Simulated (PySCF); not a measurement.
These compounds are isomers of formula C6H9NOSi.

A. `N[SiH2]Oc1ccccc1`
B. SMILES C=CC(C=C)O[SiH2]C#N
C. `C1=CCC(NC=O)=C[SiH2]1`
D. SMILES C1(O[SiH2]/C=C/C#N)CC1

Spectrum 1. 13C{1H} NMR (computed): δ 159.0 (CH), 156.4 (C), 153.8 (CH), 122.2 (CH), 95.1 (CH), 38.4 (CH2).

Spectrum 2. 13C{1H} NMR (computed): δ 162.0 (C), 134.8 (CH), 126.2 (CH), 124.0 (CH).

Spectrum 3. 13C{1H} NMR (computed): δ 148.1 (CH), 126.6 (C), 124.7 (CH2), 86.3 (CH).

Spectrum 4. 13C{1H} NMR (computed): δ 165.5 (CH), 122.3 (C), 121.9 (CH), 50.3 (CH), 6.9 (CH2).

[PySCF 2.14.0 with density-fitted response routines: GFN2-xTB structure; NMR shieldings at PBE0/pcSseg-1/GIAO; one averaged value for each set of equivalent atoms; one computed conformer; no solvent; non-relativistic Hamiltonian]

δ = σ(ref) − σ, references computed at the same level: 13C against TMS. Acid and N–H amide carbonyl carbons lie up to 10 ppm further downfield in solution (hydrogen bonding). Shifts are as computed. Against solution values, carbons near 30 ppm lie about +3 ppm off and those near 130 ppm about +5 ppm. Of 1211 compounds with measured shifts, 218 miss one by over three times the rms of a fit or turn the order of signals round; such compounds aren't used in these exercises.

Which spectrum belongs to which compound?

## Answers

1–C, 2–A, 3–B, 4–D.

- Spectrum 1 (C): 6 13C signals; δC 159.0 is an amide carbonyl carbon; δC 156.4 is an alkene carbon bearing nitrogen.
- Spectrum 2 (A): 4 13C signals; δC 162.0 is an aromatic carbon bearing oxygen; δC 134.8 is an aromatic CH.
- Spectrum 3 (B): 4 13C signals; δC 148.1 is an alkene CH; δC 126.6 is a nitrile carbon.
- Spectrum 4 (D): 5 13C signals; δC 122.3 is a nitrile carbon; δC 121.9 is an alkene CH.

Run times: 4 timed runs behind this (PBE0/pcSseg-1 NMR shielding; inputs of 18 atoms) took 33 to 87 s of wall time each, on one thread of Arm Neoverse N1 or Intel Xeon 6975P-C (where recorded). Some hosts were shared with other jobs.
